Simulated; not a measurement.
Q: Coulomb parameter of the 4f shell of the erbium ion Er3+ in the model configuration [Xe] 4f9.5 6p1.5, as a second difference U = [E(n + 1) + E(n - 1) - 2 E(n)] / (1)^2 with all orbitals relaxed. "Bare": the charge of the atom changes with n. "Screened": the 6p shell takes up the change at fixed total charge, which measures U(4f,4f) + U(6p,6p) - 2 U(4f,6p). Calculated with a radial shooting solver on a logarithmic mesh with Libxc functionals: Dirac Kohn-Sham, PBE, spin-unpolarised, spherical densities, finite nucleus; open shells are shared between the two j in proportion to 2j + 1; Fermi nuclear charge, rms radius 5.2516 fm. Estimate both.

A: U(bare) = 21.513 eV, U(screened by 6p) = 10.723 eV.

Time and hardware: 5 timed runs behind this took 0.15 to 0.16 s of wall time each (median 0.16 s), on one thread (processor not recorded).
